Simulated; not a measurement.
Input (wB97X-V/def2-TZVPD):

Input:
```yaml
crystal:
  periodic: [false, false, false]
  atoms:
    - {symbol: C, position_ang: [1.60391120, 0.16073343, 0.18610066]}
    - {symbol: C, position_ang: [0.41228043, -0.75592777, -0.11930399]}
    - {symbol: C, position_ang: [-0.88188314, -0.28173727, 0.50118615]}
    - {symbol: F, position_ang: [-1.31338605, 0.85857434, -0.39198877]}
    - {symbol: H, position_ang: [1.40617566, 1.16159398, -0.20643080]}
    - {symbol: H, position_ang: [1.73055133, 0.25306476, 1.26917995]}
    - {symbol: H, position_ang: [2.54163953, -0.20225055, -0.25993284]}
    - {symbol: H, position_ang: [0.36727516, -0.87762778, -1.22897383]}
    - {symbol: H, position_ang: [0.61502520, -1.75524129, 0.29544465]}
    - {symbol: H, position_ang: [-1.64604341, -1.04511844, 0.25071497]}
basis:
  gaussian:
    orbitals: def2-TZVPD
hamiltonian:
  xc: {name: wB97X-V}
total_charge: -1
output: {forces: true}
```

End of the output:

```
mean field -5924.71507253 eV, -217.7292629993 hartree, gradient 3.1e-5 eV, S^2 0.000000; 0 other end points of the search recorded, 0 dependent functions left out
the calculation of the forces begins
reference -5924.71506993 eV, -217.7292629037 hartree; 17, 17 occupied and 188, 188 virtual orbitals, 1025 factors
Total energy: -5924.71506993 eV, -217.7292629037 hartree
Atom 0 at     1.603911     0.160733     0.186101 Å, force    -0.050062    -0.056453    -0.011001 eV/Å
Atom 1 at     0.412280    -0.755928    -0.119304 Å, force     0.184421     0.038952    -0.116142 eV/Å
Atom 2 at    -0.881883    -0.281737     0.501186 Å, force    -0.144576     0.127204    -0.043678 eV/Å
Atom 3 at    -1.313386     0.858574    -0.391989 Å, force     0.055300    -0.141783     0.086004 eV/Å
Atom 4 at     1.406176     1.161594    -0.206431 Å, force    -0.023738     0.074225    -0.026548 eV/Å
Atom 5 at     1.730551     0.253065     1.269180 Å, force     0.015973    -0.002643     0.052381 eV/Å
Atom 6 at     2.541640    -0.202251    -0.259933 Å, force     0.036456    -0.023102    -0.010286 eV/Å
Atom 7 at     0.367275    -0.877628    -1.228974 Å, force    -0.067985     0.010369     0.060129 eV/Å
Atom 8 at     0.615025    -1.755241     0.295445 Å, force    -0.005197    -0.048316     0.034438 eV/Å
Atom 9 at    -1.646043    -1.045118     0.250715 Å, force    -0.000592     0.021546    -0.025298 eV/Å
Dipole moment:     0.687784    -0.202951    -0.450594 e Å
```

It need not be the lowest isomer of its formula. Whether it binds its extra electron was not tested at this geometry.
